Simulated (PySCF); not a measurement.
Isomers of C8H9ClSi, one GFN2-xTB conformer each. Single-point energies are computed at PBE0/pcSseg-1 (PySCF, gas phase, no added dispersion term), electronic only.

| SMILES | GFN2-xTB relative energy (kJ/mol) |
| --- | --- |
| C#C/C=C1\[SiH2]C(=C)C[C@H]1Cl | 99.5 |
| C#CC#C[C@@H](Cl)[C@@H]1CC[SiH2]1 | 182.7 |
| C#C/C=C1\C(=C)C[C@H]1[SiH2]Cl | 0.0 |
| C#C/C=C(/C#C)C[SiH2]CCl | 228.0 |
| C=CC#C[Si]1(Cl)CC=CC1 | 6.9 |
| C#C/C=C(\C#C)C[SiH2]CCl | 231.5 |
| C#C/C=C1/[SiH2]C(=C)C[C@@H]1Cl | 99.2 |

Conformers: `[CH:1]#[C:2]/[CH:3]=[C:4]1\[SiH2:5][C:6](=[CH2:7])[CH2:8][C@H:9]1[Cl:10]` with C3–C4–Si5–C6 -169°, C4–Si5–C6–C7 -167°, Si5–C6–C8–C9 -31°, C6–C8–C9–Cl10 -75°; `[CH:1]#[C:2][C:3]#[C:4][C@@H:5]([Cl:6])[C@@H:7]1[CH2:8][CH2:9][SiH2:10]1` with C4–C5–C7–C8 176°, C5–C7–C8–C9 -131°, C7–C8–C9–Si10 10°, C8–C9–Si10–C7 -8°, C5–C7–Si10–C9 127°; `[CH:1]#[C:2]/[CH:3]=[C:4]1\[C:5](=[CH2:6])[CH2:7][C@H:8]1[SiH2:9][Cl:10]` with C7–C8–Si9–Cl10 -69°; `[CH:1]#[C:2]/[CH:3]=[C:4](/[C:5]#[CH:6])[CH2:7][SiH2:8][CH2:9][Cl:10]` with C3–C4–C7–Si8 91°, C4–C7–Si8–C9 62°, C7–Si8–C9–Cl10 61°; `[CH:1]#[C:2]/[CH:3]=[C:4](\[C:5]#[CH:6])[CH2:7][SiH2:8][CH2:9][Cl:10]` with C3–C4–C7–Si8 -101°, C4–C7–Si8–C9 52°, C7–Si8–C9–Cl10 62°; `[CH:1]#[C:2]/[CH:3]=[C:4]1/[SiH2:5][C:6](=[CH2:7])[CH2:8][C@@H:9]1[Cl:10]` with C3–C4–Si5–C6 169°, C4–Si5–C6–C7 168°, Si5–C6–C8–C9 30°, C6–C8–C9–Cl10 76°.

**Question.** What does PBE0/pcSseg-1 give for the same structures?

**Answer.** 
```tsv
SMILES	PBE0/pcSseg-1 E (Eh)	PBE0/pcSseg-1 (kJ/mol)	GFN2-xTB (kJ/mol)	point group
C=CC#C[Si]1(Cl)CC=CC1	-1059.21984	0.0	6.9	C1
C#C/C=C1\C(=C)C[C@H]1[SiH2]Cl	-1059.15774	163.0	0.0	C1
C#C/C=C1\[SiH2]C(=C)C[C@H]1Cl	-1059.13258	229.1	99.5	C1
C#C/C=C1/[SiH2]C(=C)C[C@@H]1Cl	-1059.13182	231.1	99.2	C1
C#C/C=C(/C#C)C[SiH2]CCl	-1059.08717	348.3	228.0	C1
C#C/C=C(\C#C)C[SiH2]CCl	-1059.08594	351.5	231.5	C1
C#CC#C[C@@H](Cl)[C@@H]1CC[SiH2]1	-1059.08441	355.6	182.7	C1
```

GFN2-xTB puts C#C/C=C1\C(=C)C[C@H]1[SiH2]Cl lowest instead; measured from each level's own lowest isomer, the values differ by up to 172.9 kJ/mol (C#CC#C[C@@H](Cl)[C@@H]1CC[SiH2]1: 182.7 against 355.6). As drawn, the lowest has a C=C bond outside aromatic rings, which the highest lacks; the highest has a four-membered ring, which the lowest lacks. Neighbours about 10 kJ/mol apart or less (C#C/C=C1\[SiH2]C(=C)C[C@H]1Cl and C#C/C=C1/[SiH2]C(=C)C[C@@H]1Cl; C#C/C=C(/C#C)C[SiH2]CCl and C#C/C=C(\C#C)C[SiH2]CCl; C#C/C=C(\C#C)C[SiH2]CCl and C#CC#C[C@@H](Cl)[C@@H]1CC[SiH2]1) can change places with a better method, another conformer or zero-point energy. C#C/C=C1\[SiH2]C(=C)C[C@H]1Cl and C#C/C=C1/[SiH2]C(=C)C[C@@H]1Cl are stereoisomers, 2.0 kJ/mol apart in the conformers taken. C#C/C=C(/C#C)C[SiH2]CCl and C#C/C=C(\C#C)C[SiH2]CCl are stereoisomers, 3.2 kJ/mol apart in the conformers taken.

**Question.** Which frontier levels, dipoles and rotational constants go with these structures?

**Answer.** 
```
                          SMILES  HOMO (eV, PBE0/pcSseg-1)  LUMO (eV)  dipole (D)       A, B, C (MHz)
           C=CC#C[Si]1(Cl)CC=CC1                     -7.22      -1.38        1.91  1454, 533.9, 443.9
   C#C/C=C1\C(=C)C[C@H]1[SiH2]Cl                     -6.53      -1.79        1.12  2165, 475.0, 407.2
   C#C/C=C1\[SiH2]C(=C)C[C@H]1Cl                     -7.20      -1.70        1.85  1443, 738.1, 559.2
  C#C/C=C1/[SiH2]C(=C)C[C@@H]1Cl                     -7.20      -1.71        1.82  1631, 712.2, 584.5
         C#C/C=C(/C#C)C[SiH2]CCl                     -6.70      -1.71        1.38  1559, 598.4, 466.1
         C#C/C=C(\C#C)C[SiH2]CCl                     -6.65      -1.60        1.95  1252, 652.9, 485.1
C#CC#C[C@@H](Cl)[C@@H]1CC[SiH2]1                     -7.49      -1.27        2.44  1305, 562.8, 404.3
```

Time and hardware: 7 timed runs behind this (PBE0/pcSseg-1 NMR shielding; inputs of 19 atoms) took 47 to 98 s of wall time each (median 69 s), on one thread of Arm Neoverse N1 or Arm Neoverse V2. The hosts were shared, so the times are rough.
